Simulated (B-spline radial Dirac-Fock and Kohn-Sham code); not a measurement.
# Photoabsorption cross section of Ra⁶⁺ by shell

System: the Ra⁶⁺ ion, configuration [Xe] 4f14 5d10 6s2 6p2.

Input of the calculation (task.json; shells as n, l, electrons):

```json
{"items": [{
  "Z": 88,
  "q": 6,
  "cfg": [[1, 0, 2], [2, 0, 2], [2, 1, 6], [3, 0, 2], [3, 1, 6], [3, 2, 10], [4, 0, 2], [4, 1, 6], [4, 2, 10], [4, 3, 14], [5, 0, 2], [5, 1, 6], [5, 2, 10], [6, 0, 2], [6, 1, 2]],
  "A": 226,
  "rrms": 5.7211,
  "do": ["binding", "quiet", "photo"],
  "hv": [80, 94.6, 120.0, 163.0, 199.0, 600, 1000, 2500.0, 2920.0, 6000, 7630.0, 15000, 23900.0, 59318.2, 80000, 100000]
}]}
```

Run with: `python xray_run.py task.json out`

Model: a relativistic central-field model (Hartree-Slater potential of the initial state, Latter tail, multipole expansion of the photon field, Dirac-Fock thresholds). Program: an atomic code on a B-spline grid.

Computed thresholds (eV): K 103987.0, L1 19315.9, L2 18561.3, L3 15521.7, M1 4906.3, M2 4566.8, M3 3868.5, M4 3327.3, M5 3184.6, N1 1291.8, N2 1140.6, N3 961.3, N4 717.8, N5 684.5, N6 363.4, N7 355.5, O1 332.5, O2 274.0, O3 234.8, O4 146.6, O5 140.9, P1 99.64, P2 83.68, P3 75.95.

| photon energy (eV) | total (b) | K (%) | L (%) | M (%) | N (%) | O (%) | P (%) |
| --- | --- | --- | --- | --- | --- | --- | --- |
| 80 | 177700 | – | – | – | – | – | 100.0 |
| 94.6 | 221300 | – | – | – | – | – | 100.0 |
| 120 | 176300 | – | – | – | – | – | 100.0 |
| 163 | 1.020e+06 | – | – | – | – | 89.8 | 10.2 |
| 199 | 451500 | – | – | – | – | 82.8 | 17.2 |
| 600 | 4.044e+06 | – | – | – | 91.3 | 8.3 | 0.4 |
| 1000 | 2.324e+06 | – | – | – | 91.4 | 8.2 | 0.4 |
| 2500 | 373900 | – | – | – | 87.6 | 11.8 | 0.5 |
| 2920 | 263600 | – | – | – | 86.9 | 12.5 | 0.6 |
| 6000 | 209000 | – | – | 76.9 | 19.4 | 3.5 | 0.2 |
| 7630 | 114800 | – | – | 76.7 | 19.4 | 3.7 | 0.2 |
| 15000 | 20300 | – | – | 76.2 | 19.4 | 4.0 | 0.3 |
| 23900 | 23680 | – | 74.7 | 19.2 | 4.9 | 1.1 | 0.1 |
| 59318.2 | 2138 | – | 75.7 | 18.3 | 4.8 | 1.1 | 0.1 |
| 80000 | 949.9 | – | 75.7 | 18.2 | 4.8 | 1.1 | 0.1 |
| 100000 | 517.2 | – | 75.8 | 18.2 | 4.8 | 1.1 | 0.2 |
